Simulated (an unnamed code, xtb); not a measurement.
**Relative energy of two isomers of C3H5BrCl2**

We compare I, `C[C@H](Br)C(Cl)Cl`, a singlet, with II, `C[C@](Cl)(Br)CCl`, a singlet. Both are isolated molecules in the gas phase, relaxed with B3LYP/def2-SVP; each stands in its lowest conformer found.

Question: Estimate which is lower in electronic energy at CCSD(T)/def2-SVP + ΔMP2/def2-TZVPP, and by roughly how much.

Answer: Too close to call at this level: CCSD(T)/def2-SVP + ΔMP2/def2-TZVPP gives E(II) − E(I) = −0.65 kcal/mol.

How the difference moves with the method:

```
                             level        geometry  E(II) − E(I) (kcal/mol)  departure from the last row (kcal/mol)  job, with rough time for the two
                          GFN2-xTB        GFN2-xTB                     −0.69                                   −0.04                      optimisation
                         HF/STO-3G        GFN2-xTB                     −1.17                                   −0.52              single point, 0.52 s
                r2SCAN-D4/def2-SVP        GFN2-xTB                     −0.70                                   −0.05               single point, 4.2 s
                    B3LYP/def2-SVP  B3LYP/def2-SVP                     +0.22                                   +0.87                optimisation, 29 s
                       HF/def2-SVP  B3LYP/def2-SVP                     +0.24                                   +0.89           part of the CCSD(T) run
                      MP2/def2-SVP  B3LYP/def2-SVP                     −0.96                                   −0.31           part of the CCSD(T) run
                  CCSD(T)/def2-SVP  B3LYP/def2-SVP                     −0.68                                   −0.03                      single point
CCSD(T)/def2-SVP + ΔMP2/def2-TZVPP  B3LYP/def2-SVP                     −0.65                                                        single point, 65 s
```

As drawn, both hold the same kinds of bond in the same numbers.

The largest departure from CCSD(T)/def2-SVP + ΔMP2/def2-TZVPP is that of HF/def2-SVP, 0.89 kcal/mol. The last row adds to CCSD(T) the change of the MP2 difference between the two basis sets, here +0.03 kcal/mol.

With thermal terms from frequencies at re-optimised GFN2-xTB minima (ideal gas, soft modes damped towards free rotors, one conformer each, 298.15 K, 1 atm): on the last row, ΔE + ΔZPE = −0.96, ΔH = −0.89, ΔG = −0.90 kcal/mol.

The correlated steps freeze 22 core orbitals; the filled d shell of Br is correlated, in a basis made for valence electrons. Run with the unnamed code, xtb 6.7.1; the last row on 4 threads of Arm Neoverse V1 on a shared host.

Wall times with 11 atoms in the input: unnamed code (10 runs), 0.26 to 24 s each. They ran on 4 threads of Arm Neoverse V1. The times give a sense of scale. The machines were shared with other jobs. The unnamed code was a development build.
